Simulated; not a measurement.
Coupled-cluster diagnostics for W₂C₂ (the lowest singlet isomer of a short search).

Geometry of the singlet (PBE0-D4/def2-TZVP):

Cartesian coordinates in Å:
```
W 1.112 0.477 -0.448
W -1.029 -0.663 0.408
C -0.547 0.125 -1.201
C 0.464 0.060 1.240
```

In the def2 sets W takes a core potential; there is no spin–orbit coupling. Correlated methods freeze 2 core orbitals; core or outer-core shells of W are correlated, in sets that lack core-valence functions. At PBE0-D4/def2-TZVP a quintet of charge 0 lies 0.65 eV below the restricted singlet, each at its own geometry. The structure comes from a short search, and lower isomers may exist.

Estimate the CCSD(T) correlation energy, the shares of MP2 and (T), T1 and the reference's ⟨S²⟩ for: charge 0, singlet, own geometry in def2-TZVPP; and the rough time on 4 threads of Arm Neoverse N1 on a shared host.


```csv
state,basis,correlation (eV),MP2 share (%),(T) share (%),T1,⟨S²⟩ (pure),wall time,remarks
"charge 0, singlet, own geometry",def2-TZVPP,-35.306,103.6,8.2,0.041,0.00 (0.00),33 s,restricted SCF unstable
```
Customary marks for T1 are 0.02 (closed shells), 0.045 (open shells) and about 0.05 (3d metals). T1 exceeds 0.02 in 1 of 1 rows and 0.045 in 0; the higher it lies, the less the single-reference result can be trusted.
